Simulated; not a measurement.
`[F][Ge]([F])([F])[SiH3]` + `[NH2][Zn][OH]` → `[NH2][Zn][O][SiH3]` + `[F][GeH]([F])[F]`  (cleavage of the Si–Ge bond)

Calculated with an electronic-structure code (gas phase, PBE0-D4/def2-TZVP geometries, no zero-point term in ΔE). CCSD(T)/CBS is the MP2 limit (def2-TZVPP, def2-QZVPP) plus CCSD(T) − MP2 in def2-TZVPP, frozen cores. Functionals use def2-TZVPP. For Ge outer-core shells are correlated without core-valence functions, which leaves a few kJ/mol of doubt a bond. Scalar relativity is left out up to krypton. One conformer a species, not always the lowest.

CCSD(T)/CBS gives -83.2 kJ/mol.

(1) Another level gave -84.5 kJ/mol. Which?
A. BLYP-D4/def2-TZVPP
B. BHLYP-D4/def2-TZVPP
C. r2SCAN-D4/def2-TZVPP
D. r2SCAN0/def2-TZVPP

Largest T1 diagnostic among the species: 0.017.

## Answers

(1) D. r2SCAN0 -84.5, r2SCAN-D4 -76.8, BLYP-D4 -66.3, BHLYP-D4 -92.9 kJ/mol.

From PBE to PBE0 (25 % exact exchange), in def2-TZVPP and without D4, ΔE moves by −14.2 kJ/mol. At CCSD(T), def2-SVP lies −22.8 kJ/mol from the extrapolated value and def2-TZVPP −6.0 kJ/mol. Leaving LDA and LC-ωPBE aside and taking each functional with its dispersion term where it has one, the values, not all of them listed here, spread over 38.1 kJ/mol, from BHLYP-D4 to PBE-D4. LDA lies −4.0 kJ/mol from PBE without D4.

Wall-clock times of runs on species here (5 to 9 atoms): BLYP-D4/def2-TZVPP single point (4 runs), 1.1 to 2.3 s each on 2 to 4 threads; CCSD(T)/def2-TZVPP single point (2 runs), 2.3 s to 2.9 min each on 2 to 4 threads, plus one NVIDIA H100 GPU for one of the runs. They ran on AMD EPYC 7R13 or Arm Neoverse V1 (where recorded). Some hosts and some GPUs were shared with other jobs. The program was a development build.
